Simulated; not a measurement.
Results at the PBE0-D4/def2-TZVP geometry: HOMO–LUMO gap (ωB97M-V/def2-TZVPP) 11.74 eV; LUMO energy (PBE/def2-TZVPP) -0.51 eV; HOMO energy (B3LYP/def2-TZVPP) -7.28 eV.

Each molecule was computed in one conformer, which needn't be the lowest.

(1) Which molecule gave them?
A. `C[SiH](C)OP`
B. `CC[SiH](O)P`
C. `COC[SiH2]P`
D. `C[Si]1(F)CCO1`

Answers

(1) C. The others give `C[SiH](C)OP`: 11.04, -1.01, -6.81; `CC[SiH](O)P`: 11.02, -0.84, -7.03; `C[Si]1(F)CCO1`: 12.91, 0.22, -7.91.

B3LYP here is the variant with VWN-RPA as its local correlation; programs differ in this.

Wall times of runs on species here: PBE0-D4/def2-TZVP relaxation (4 runs), 12 to 64 s each. They ran on 2 to 4 threads of various AMD EPYC, Arm Neoverse and Intel Xeon processors, plus one NVIDIA H100 GPU for one of the runs. Shared hosts and GPUs; development build.
